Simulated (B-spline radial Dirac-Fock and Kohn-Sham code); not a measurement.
How core holes in Bk²⁺ decay

System: Bk²⁺, configuration [Rn] 5f9, inside a Watson sphere of charge -2 and radius 1.8 Å (a model of the Madelung potential; inside it an electron's potential energy is raised by 16.0 eV).

These are calculated numbers from a radial atomic solver; the model is independent-particle rates on relativistic LDA orbitals of the hole state (multipoles up to L = 3, Coulomb Auger matrix elements, transition energies from Dirac-Fock).

Partial widths are in eV. Coster-Kronig decay leaves a hole in the same principal shell; its rates are the weakest part of the model, often 1.5 to 2.5 times too large and more for N holes. Holes without an open Auger channel, or with an unreliable SCF state, are not listed.

```
      hole  radiative  Auger  Coster-Kronig  total  fluorescence yield  lifetime (fs)
    K (1s)        112   2.26              0    114               0.980        0.00575
   L1 (2s)       3.23   2.32           11.5   17.0               0.190         0.0387
L2 (2p1/2)       5.52   3.14           2.51   11.2               0.494         0.0589
L3 (2p3/2)       4.58   4.87              0   9.45               0.485         0.0697
   M1 (3s)      0.161   1.78           18.2   20.1             0.00797         0.0327
M2 (3p1/2)      0.171   1.88           13.5   15.6              0.0110         0.0422
M3 (3p3/2)      0.193   2.73           8.69   11.6              0.0166         0.0567
M4 (3d3/2)      0.260   3.77          0.389   4.42              0.0588          0.149
M5 (3d5/2)      0.239   4.06              0   4.30              0.0555          0.153
   N1 (4s)     0.0103  0.535           15.0   15.5            0.000663         0.0424
N2 (4p1/2)     0.0125  0.577           11.8   12.4             0.00101         0.0531
N3 (4p3/2)    0.00858  0.660           8.64   9.31            0.000922         0.0707
N4 (4d3/2)    0.00591  0.791           6.02   6.81            0.000867         0.0966
N5 (4d5/2)    0.00455  0.905           5.57   6.48            0.000703          0.102
N6 (4f5/2)   0.000199  0.585              0  0.585            0.000339           1.12
N7 (4f7/2)   0.000177  0.661              0  0.661            0.000268          0.995
```
